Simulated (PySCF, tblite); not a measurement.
Isomers of C4H4ClF3O. Calculated harmonic vibrations of the isolated species, GFN2-xTB (tblite), most abundant isotopes, no scaling. Errors from tens to a few hundred cm⁻¹ against measured bands are possible. One conformer each.

Electronic energies: PBE0/pcSseg-1 single points on the GFN2-xTB geometries (PySCF, gas phase).

```json
{"SMILES": "C[C@H](F)C(F)(F)C(=O)Cl", "electronic energy, lowest = 0 (kcal/mol)": "21.8"}
{"SMILES": "O=C(Cl)CCC(F)(F)F", "electronic energy, lowest = 0 (kcal/mol)": "0.0"}
{"SMILES": "C=C(CCl)OC(F)(F)F", "electronic energy, lowest = 0 (kcal/mol)": "28.9"}
```

**Question.** How do GFN2-xTB zero-point energies change the relative energies?

**Answer.** 
```csv
SMILES,ZPE (kcal/mol),of it from modes above 1550 cm⁻¹,electronic (kcal/mol),"with ZPE, lowest = 0 (kcal/mol)",lowest mode (cm⁻¹),rings
O=C(Cl)CCC(F)(F)F,49.1,19.8,0.0,0.0,32,0
C[C@H](F)C(F)(F)C(=O)Cl,48.6,19.9,21.8,21.4,29,0
C=C(CCl)OC(F)(F)F,48.2,19.9,28.9,28.1,21,0
```

The zero-point energies span 0.9 kcal/mol, from `C=C(CCl)OC(F)(F)F` to `O=C(Cl)CCC(F)(F)F`. The order is unchanged.

**Question.** And how do the electronic energies of GFN2-xTB itself compare?

**Answer.** `O=C(Cl)CCC(F)(F)F` 0.0; `C[C@H](F)C(F)(F)C(=O)Cl` 17.2; `C=C(CCl)OC(F)(F)F` 13.8 kcal/mol, lowest = 0. Against the energies above, taken from the same isomer `O=C(Cl)CCC(F)(F)F`, the largest difference is 15.1 kcal/mol.

Cost: 3 of the runs behind this (PBE0/pcSseg-1 NMR shielding; inputs of 13 atoms) needed 21 to 67 s of wall time each, on one thread (processor not recorded).
